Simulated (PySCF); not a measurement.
C₅H₈O₃. Atoms are numbered in the order given.

```xyz
16

C      3.3514     0.5664     0.2181
C      2.2170     0.7026    -0.4705
C      1.0088    -0.0631    -0.0829
O      0.9376    -0.8409     0.8346
O     -0.0172     0.2212    -0.9013
C     -1.2426    -0.4513    -0.6498
C     -2.0606     0.2563     0.4213
O     -3.3034    -0.3598     0.6013
H      4.2551     1.1189    -0.0487
H      3.3886    -0.1146     1.0736
H      2.1265     1.3688    -1.3320
H     -1.7827    -0.4479    -1.6093
H     -1.0521    -1.4908    -0.3449
H     -1.5240     0.1912     1.3794
H     -2.1457     1.3301     0.1619
H     -3.8456    -0.1843    -0.1744
```
Charge 0, spin multiplicity 1.

The structure is a stationary point at PBE0-D3(BJ)/def2-SVP. Other conformers were not sampled.

Calculation: CAM-B3LYP/def2-TZVP run with PySCF.

ESP charges are fitted to the potential on shells at 1.4 to 2.0 van der Waals radii. Atomic charges (e):

```tsv
atom	meta-Löwdin	ESP fit	Mulliken	Löwdin	IAO
C1	-0.19	-0.30	-0.22	-0.13	-0.24
C2	-0.16	-0.28	-0.21	-0.18	-0.20
C3	0.52	0.69	0.35	-0.48	0.53
O4	-0.48	-0.50	-0.32	0.11	-0.49
O5	-0.35	-0.40	-0.26	0.27	-0.36
C6	-0.01	0.04	-0.05	-0.31	-0.07
C7	0.01	0.16	-0.07	-0.37	-0.04
O8	-0.53	-0.63	-0.44	-0.02	-0.56
H9	0.13	0.18	0.14	0.13	0.16
H10	0.14	0.18	0.16	0.14	0.17
H11	0.13	0.17	0.14	0.15	0.16
H12	0.11	0.08	0.11	0.13	0.14
H13	0.13	0.09	0.13	0.14	0.15
H14	0.13	0.10	0.14	0.14	0.16
H15	0.09	0.02	0.10	0.12	0.12
H16	0.33	0.40	0.30	0.17	0.35
```

**Question.** Give the Mayer and Wiberg (Löwdin basis) orders of the bonds. (Estimate from the structure and the level; the computed values follow.)

**Answer.** 
| bond | Mayer | Wiberg |
|---|---|---|
| C1–C2 | 1.87 | 2.13 |
| C2–C3 | 1.02 | 1.19 |
| C3–O4 | 2.03 | 2.62 |
| C3–O5 | 1.16 | 1.65 |
| O5–C6 | 0.89 | 1.37 |
| C6–C7 | 0.94 | 1.25 |
| C7–O8 | 1.02 | 1.62 |
| C1–H9 | 0.97 | 0.89 |
| C1–H10 | 0.95 | 0.88 |
| C2–H11 | 0.95 | 0.83 |
| C6–H12 | 0.96 | 0.87 |
| C6–H13 | 0.97 | 0.86 |
| C7–H14 | 0.96 | 0.87 |
| C7–H15 | 0.98 | 0.88 |
| O8–H16 | 0.90 | 1.02 |
